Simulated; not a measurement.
The numbers below are computed, except where a source is named.
Pd3+, 43 electrons, occupied as [Kr] 4d7 (the NIST ground configuration).

Code: a radial shooting solver on a logarithmic mesh with Libxc functionals. Model: scalar-relativistic Kohn-Sham, PBEsol, spin-polarised, spherical densities, point nucleus; open shells are filled with parallel spins first (spin-orbit coupling, left out, can overturn this in heavy ions).

Energy parts (hartree):
total: -5041.13501
kinetic: 5228.76661
electron-nucleus: -12120.21740
Hartree: 1990.45774
exchange-correlation: -140.14196

Orbitals (lengths in bohr, moments of r in powers of bohr; <r^-3> diverges for s and p1/2):
orbital  occ.  eigenvalue (hartree)  <r^-3>   <1/r>      <r>
1s up       1             -889.1144       -   48.22  0.03187
1s down     1             -889.1144       -   48.22  0.03187
2s up       1             -131.1421       -   10.94   0.1384
2s down     1             -131.1212       -   10.94   0.1384
2p up       3             -117.7537    3501   10.58   0.1207
2p down     3             -117.7376    3502   10.58   0.1207
3s up       1             -24.88774       -   3.825   0.3796
3s down     1             -24.87591       -   3.825   0.3795
3p up       3             -20.48957   618.0   3.644   0.3789
3p down     3             -20.47626   617.9   3.644   0.3788
3d up       5             -13.50194   84.15   3.419   0.3577
3d down     5             -13.48227   84.14   3.419   0.3576
4s up       1              -4.66615       -   1.466   0.9386
4s down     1              -4.58090       -   1.471   0.9369
4p up       3              -3.39601   102.4   1.322    1.024
4p down     3              -3.30771   103.1   1.325    1.023
4d up       5              -1.56751   8.957   1.018    1.300
4d down     2              -1.48006   8.905   1.014    1.311
5s up       0              -1.13912       -  0.5496    2.364
5s down     0              -1.09219       -  0.5364    2.411
5p up       0              -0.85981   13.82  0.4675    2.757
5p down     0              -0.82504   12.78  0.4543    2.821

The highest occupied level is 4d down at -40.275 eV. Summed over all electrons, <r^2> = 26.20 bohr^2, which gives a Langevin (diamagnetic) susceptibility term of -20.8 x 10^-6 cm^3/mol. For comparison, the ionisation energy in NIST's Atomic Spectra Database is 46 eV (theoretical). In exact Kohn-Sham theory the highest level is minus the ionisation energy, but local and semilocal functionals leave it too shallow, through self-interaction and a potential that decays too fast; potentials with the right tail come closer. The density falls to 0.001 e/bohr^3 at r = 3.12 bohr.

Timing: the calculation behind this took 0.29 s of wall time on one thread (processor not recorded).
